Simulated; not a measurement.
Two isomers of C2H8N2Si: A = `C[SiH2]C(=N)N`, B = `C=N[SiH2]NC`.

Gas-phase electronic energies from the program, PBE0-D4/def2-TZVP geometries. CBS: MP2 limit from def2 TZ/QZ plus the TZ coupled-cluster correction, frozen cores. DFT in def2-TZVPP. B3LYP here is the variant with VWN-RPA as its local correlation; programs differ in this. One conformer a species, not always the lowest.

**Question.** Which is lower in electronic energy at CCSD(T)/CBS, and by how much? (Estimate.)

**Answer.** The program gave: B, by 6.1 kcal/mol.

**Question.** Give E(B) − E(A) in kcal/mol with B2PLYP, CCSD/def2-TZVPP, PBE-D4, r2SCAN-D4, MP2/def2-TZVPP, CCSD(T)/def2-TZVPP, B3LYP-D4. (An estimate is asked.)

**Answer.** Computed: B2PLYP -5.7, CCSD/def2-TZVPP -7.3, PBE-D4 0.1, r2SCAN-D4 -1.7, MP2/def2-TZVPP -6.1, CCSD(T)/def2-TZVPP -6.2, B3LYP-D4 -4.8. The order is the other way round with PBE-D4.

Largest T1 diagnostic: 0.013.

In def2-TZVPP, CCSD(T) changes the Hartree–Fock value by +5.1 kcal/mol (the triples alone add +1.0 kcal/mol) and MP2 changes it by +5.2 kcal/mol. From PBE to PBE0 (25 % exact exchange), in def2-TZVPP and without D4, E(B) − E(A) moves by −1.8 kcal/mol.

Wall-clock times of runs on species here (13 atoms): PBE-D4/def2-TZVPP single point (2 runs), 2.4 to 2.8 s each; CCSD(T)/def2-TZVPP single point (2 runs), 3.1 to 3.7 min each. They ran on 4 threads of Arm Neoverse V1 or Arm Neoverse V2. The hosts were shared with other jobs. The program was a development build.
